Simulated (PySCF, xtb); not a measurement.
Si(H)(Cl)(Me)2 (C₂H₇ClSi), SMILES C[SiH](C)Cl.

xtb 6.7.1 with GFN2-xTB at its own geometry gives an orbital gap of 6.34 eV and a dipole moment of 2.25 D.

Coordinates come from a B3LYP-D3(BJ)/def2-SVP optimisation.

Q: What does PBE0/def2-TZVP in PySCF give? (The exact figures need the calculation; the answer reports its results.)

A: gap 9.36 eV (levels -8.51 and 0.86 eV), dipole 2.16 D.
